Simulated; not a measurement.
Reactions of `NC([SiH3])[SiH2]O`.

Gas-phase electronic energies from the program, PBE0-D4/def2-TZVP geometries. CCSD(T)/CBS adds triple-zeta CCSD(T) − MP2 to the extrapolated MP2 energy (def2 sets, frozen cores). This one scheme is used for every species. Scalar relativity is left out up to krypton. Each species was taken in one conformer, which may not be the lowest.

Order these by ΔE at CCSD(T)/CBS, lowest first. (Best estimate.)
A. `NC([SiH3])[SiH2]O` + `C[SiH](N)O` → `C[SiH](O)N[SiH2]O` + `NC[SiH3]`
B. `NC([SiH3])[SiH2]O` + `CN([SiH2]Cl)[SiH](O)F` → `CN([SiH2]O)[SiH](O)F` + `NC([SiH3])[SiH2]Cl`
C. `NC([SiH3])[SiH2]O` + CH₃SH → `CS[SiH2]O` + `NC[SiH3]`
D. `NC([SiH3])[SiH2]O` + `CO[SiH](N)O` → `CO[SiH](N)O[SiH3]` + `NC[SiH2]O`
E. `NC([SiH3])[SiH2]O` + `Cl[CH2][ZnH]` → `NC([SiH3])[SiH2]Cl` + `O[CH2][ZnH]`

D (-116.1 kJ/mol), A (-80.3 kJ/mol), C (-69.6 kJ/mol), B (-8.3 kJ/mol), E (+47.4 kJ/mol).

Largest T1 diagnostic: 0.014, for `O[CH2][ZnH]`.

Wall-clock times of runs on species here: PBE0-D4/def2-TZVP vibrational analysis (8 runs), 7.5 s to 3 min each. They ran on 2 to 4 threads of various Arm Neoverse and Intel Xeon processors (where recorded). Some shared hosts; development build.
